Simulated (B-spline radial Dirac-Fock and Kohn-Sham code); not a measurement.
**Cross section and asymmetry of the 6s subshell of Md⁷⁺**

System: the Md⁷⁺ ion in the configuration [Rn] 5f8. The computed 6s threshold is 173.2 eV; without correlation, outer thresholds are uncertain by 1 to 2 eV. With an open shell the threshold is an average over the terms of the final ion.

The run's input, task.json:

```json
{"items": [{
  "Z": 101,
  "q": 7,
  "cfg": [[1, 0, 2], [2, 0, 2], [2, 1, 6], [3, 0, 2], [3, 1, 6], [3, 2, 10], [4, 0, 2], [4, 1, 6], [4, 2, 10], [4, 3, 14], [5, 0, 2], [5, 1, 6], [5, 2, 10], [5, 3, 8], [6, 0, 2], [6, 1, 6]],
  "A": 258,
  "rrms": 5.8921,
  "do": ["binding", "quiet", "photo", "scan"],
  "hv": [43.0, 47.2, 66.5, 119.0, 145.0, 257.0, 326.0, 548.0, 1350.0, 2010.0, 2170.0, 2580.0, 2860.0, 5390.0, 5750.0, 5980.0, 7080.0, 7800.0, 10700.0, 11300.0, 22400.0, 28200.0, 35200.0, 108000.0]
}]}
```

Command: `python xray_run.py task.json out`

The computed values come from a radial B-spline solver: Dirac-Hartree-Slater photoionisation with all multipoles and Dirac-Fock thresholds. Interchannel coupling and autoionising resonances are not included, so magnitudes near threshold are approximate.

```tsv
kinetic energy (eV)	σ (Mb)	β
1.5	0.0623	-0.64
1.9	0.0621	-0.64
2.3	0.0618	-0.64
2.9	0.0615	-0.63
3.7	0.0610	-0.63
4.6	0.0605	-0.62
5.7	0.0598	-0.62
7.2	0.0591	-0.61
9.0	0.0581	-0.59
11.2	0.0569	-0.58
14.0	0.0555	-0.56
17.5	0.0539	-0.53
21.9	0.0519	-0.51
27.4	0.0496	-0.47
34.2	0.0472	-0.43
42.8	0.0443	-0.37
53.5	0.0413	-0.30
66.9	0.0380	-0.22
83.7	0.0346	-0.12
104.7	0.0312	0.00
130.9	0.0278	0.13
163.6	0.0244	0.28
204.6	0.0210	0.41
255.8	0.0176	0.53
319.9	0.0145	0.65
400.0	0.0119	0.78
```

The cross section shows no minimum in this range. It is largest at the lowest energy, 0.0623 Mb. β ranges from -0.64 (at 1.5 eV) to 0.78.

Run: 10 s of CPU time on 1 thread of Neoverse-N1 (shared host), peak memory 0.43 GiB.
